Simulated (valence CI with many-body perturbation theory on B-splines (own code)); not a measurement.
# Valence orbitals of Bh35+

Computed by configuration interaction combined with many-body perturbation theory (CI+MBPT): four valence electrons over a frozen Dirac-Fock core [Xe] 4f14, a basis of 9 s, 9 p, 10 d, 8 f, 5 g, 3 h, 1 i functions for each j, with the one-electron correlation potential Σ1 (screened to all orders), the two-electron term Σ2, the three-electron term Σ3, Breit, model QED; selected single and double excitations, second order for the rest (own B-spline code, finite nucleus).

The last digits are not significant, and no measured levels were compared; by estimate large intervals hold to a few tenths of a per cent, small ones and those within an open d or f shell to about a per cent. The list stops below the first excitations out of the core. Only levels of the ground parity were solved; by the run's estimate the other parity begins above the list, which can be wrong where configurations are misplaced.

These are the spectroscopic orbitals of the CI (the correlating ones are not listed), shaped by the core and the other valence electrons. h is the expectation value of the core's Dirac-Fock operator, without the valence repulsion; Σ1 is computed up to l = 3 at one energy for each symmetry, that of its lowest orbital but kept below the first core excitation, so for empty shells it is not the orbital's own correlation shift; Breit and QED include the response of the core.

```csv
Orbital,h (hartree),Σ1 (cm⁻¹),Breit (cm⁻¹),QED (cm⁻¹),⟨r⟩ (bohr)
6s1/2,-37.882,-16102,6982,5347,0.8088
7s1/2,-25.123,-6456,3735,2878,1.218
8s1/2,-17.928,-3419,2196,1725,1.710
6p1/2,-36.038,-15893,10488,896,0.8293
7p1/2,-24.104,-6692,5754,498,1.248
8p1/2,-17.303,-3604,3374,304,1.751
6p3/2,-32.969,-10838,4368,998,0.9123
7p3/2,-22.423,-5027,2504,576,1.345
8p3/2,-16.276,-2831,1836,358,1.864
5d3/2,-48.518,-21311,8417,-917,0.5602
6d3/2,-30.117,-10328,3879,-312,0.9457
7d3/2,-20.796,-5209,2191,-169,1.404
5d5/2,-47.348,-19354,5040,-378,0.5765
6d5/2,-29.556,-10214,2447,-85.3,0.9652
7d5/2,-20.478,-5188,1440,-42.4,1.427
5f5/2,-40.178,-37572,1959,-876,0.6018
6f5/2,-26.142,-11150,1113,-361,1.021
5f7/2,-39.872,-32127,387,-648,0.6085
6f7/2,-25.981,-10605,347,-257,1.028
5g7/2,-33.078,,-466,-465,0.6268
5g9/2,-33.034,,-1129,-407,0.6290
```

Among the shells of the start configuration 5d4, Σ1 is largest in size for 5d3/2, where it is 0.20 % of h.

Lowest root of each symmetry, sizes in configuration state functions:

```json
{"J": "0", "Parity": "even", "Roots": "5", "Reference": "34", "Variational": "8495", "Second order": "66169", "Change by selected CI (cm⁻¹)": "-4846", "Change by second order (cm⁻¹)": "-3"}
{"J": "1", "Parity": "even", "Roots": "4", "Reference": "69", "Variational": "17085", "Second order": "165247", "Change by selected CI (cm⁻¹)": "-3764", "Change by second order (cm⁻¹)": "-8"}
{"J": "2", "Parity": "even", "Roots": "8", "Reference": "117", "Variational": "25971", "Second order": "266696", "Change by selected CI (cm⁻¹)": "-4507", "Change by second order (cm⁻¹)": "-16"}
{"J": "3", "Parity": "even", "Roots": "6", "Reference": "121", "Variational": "24830", "Second order": "312461", "Change by selected CI (cm⁻¹)": "-4655", "Change by second order (cm⁻¹)": "-23"}
{"J": "4", "Parity": "even", "Roots": "7", "Reference": "129", "Variational": "25337", "Second order": "334861", "Change by selected CI (cm⁻¹)": "-4581", "Change by second order (cm⁻¹)": "-26"}
{"J": "5", "Parity": "even", "Roots": "2", "Reference": "103", "Variational": "21154", "Second order": "252451", "Change by selected CI (cm⁻¹)": "-3952", "Change by second order (cm⁻¹)": "-20"}
{"J": "6", "Parity": "even", "Roots": "2", "Reference": "84", "Variational": "18024", "Second order": "219916", "Change by selected CI (cm⁻¹)": "-4261", "Change by second order (cm⁻¹)": "-16"}
```

Time and hardware: the run behind this took 2 min of wall time on one thread of Arm Neoverse V2. The host was shared with other jobs.
